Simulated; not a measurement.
Species: the nobelium ion No2+. Configuration: [Rn] 5f12 6d0.5 7s1.5 (fractional occupations, a model configuration). Calculated with a radial shooting solver on a logarithmic mesh with Libxc functionals: scalar-relativistic Kohn-Sham, SCAN, spin-unpolarised, spherical densities, finite nucleus; meta-GGA in the generalised Kohn-Sham scheme; Fermi nuclear charge, rms radius 5.9 fm (estimated from 0.836 A^(1/3) + 0.57 fm).

Normalised radial functions P(r) = r R(r), r in bohr:

```
   r/bohr * 7s, o 6d (the largest magnitude, 0.729, reaches the edge; | marks zero, & curves that meet)
 0.001259                             o *
 0.001719                             o *
 0.002349                             o *
 0.003209                             o *
 0.004384                             o *
 0.005989                             o *
 0.008182                             o*
  0.01118                             &
  0.01527                            *|o
  0.02086                           * |o
   0.0285                          *  | o
  0.03894                          *  |  o
   0.0532                             *    o
  0.07267                             |  *  o
  0.09928                             |   *o
   0.1356                             &
   0.1853                       &     |
   0.2531                     o   *   |
   0.3458                             o    *
   0.4725                             |       * o
   0.6455                           * |          o
   0.8818                *           o|
    1.205            o        *       |
    1.646  o                          |         *
    2.248   o                         |                       *
    3.072            o                |                       *
    4.196                     o       |             *
    5.733                           o |   *
    7.832                             o*
```

7s: eigenvalue -19.569 eV, 6 radial nodes at r = 0.0126, 0.0532, 0.137, 0.298, 0.619, 1.41 bohr, <r> = 2.90 bohr, 90 % of the charge inside 4.14 bohr. 6d: eigenvalue -18.029 eV, 3 radial nodes at r = 0.135, 0.350, 0.864 bohr, <r> = 2.25 bohr, 90 % of the charge inside 3.39 bohr.

Cost: the calculation behind this took 0.19 s of wall time on one thread (processor not recorded).
